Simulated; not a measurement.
Values are calculated unless marked as measured or tabulated.
Ts, configuration [Rn] 5f14 6d10 7s2 7p5 (a chosen configuration; the ground configuration is not known).

Level of theory: non-relativistic Kohn-Sham, SCAN, spin-unpolarised, spherical densities, point nucleus; meta-GGA in the generalised Kohn-Sham scheme; relativity is left out, which matters for an element this heavy (a radial shooting solver on a logarithmic mesh with Libxc functionals).

Energy parts (hartree):
| part | energy |
|---|---|
| total | -45407.7633 |
| kinetic | 45400.7761 |
| electron-nucleus | -107458.1082 |
| Hartree | 17294.2163 |
| exchange-correlation | -644.6476 |

Orbitals (lengths in bohr, moments of r in powers of bohr; <r^-3> diverges for s and p1/2):
orbital  occ.  eigenvalue (hartree)  <r^-3>
1s          2             -6086.253       -
2s          2             -1110.293       -
2p          6             -1082.347   59540
3s          2             -304.9105       -
3p          6             -290.4053   14150
3d         10             -263.3109    2638
4s          2             -89.28946       -
4p          6             -82.00834    4100
4d         10             -68.34959   722.4
4f         14             -49.18960   208.3
5s          2             -23.59281       -
5p          6             -20.30011    1192
5d         10             -14.29336   192.0
5f         14              -6.49368   44.82
6s          2              -4.63110       -
6p          6              -3.44511   264.6
6d         10              -1.48056   32.94
7s          2              -0.50929       -
7p          5              -0.24307   30.09

The highest occupied level is 7p at -6.614 eV. Virial ratio -V/T = 2.00015. Summed over all electrons, <r^2> = 107.2 bohr^2, which gives a Langevin (diamagnetic) susceptibility term of -84.9 x 10^-6 cm^3/mol. The density falls to 0.001 e/bohr^3 at r = 4.98 bohr.

Run time: the calculation behind this took 0.21 s of wall time on one thread (processor not recorded).
